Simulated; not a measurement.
The gradient vanishes at this geometry of Ge3Se.

```xyz
4

Se     0.0000     0.0000    -3.2720
Ge     0.0000     0.0000    -1.1401
Ge     0.0000     0.0000     1.0996
Ge     0.0000     0.0000     3.3125
```
Charge 0, spin multiplicity 1.

Q: Is this stationary point a minimum or a saddle point for PBE0-D3(BJ)/def2-TZVP, restricted? Give the evidence from the Hessian.

A: Saddle of order 2, 48i, 48i cm⁻¹. Modes (cm⁻¹): 48i, 48i, 54, 54, 183, 377 (the lowest ones). The lowest imaginary mode moves mainly Ge3, Ge4. Stepping along it and relaxing lowers the energy by 201.7 kJ/mol: the atoms rearrange to a network that is planar, 5 bonds (1 Ge with 2 neighbours, 2 Ge with 3 neighbours, 1 Se with 2 neighbours), SMILES [Ge]1=[Ge]2[Se][Ge]=12, and the point group is then C2v (not tested (no Hessian)). The finite-difference Hessian keeps the D3 coordination weights fixed. The multiplicity was held at 1; other spin states were not compared, and one may lie lower.
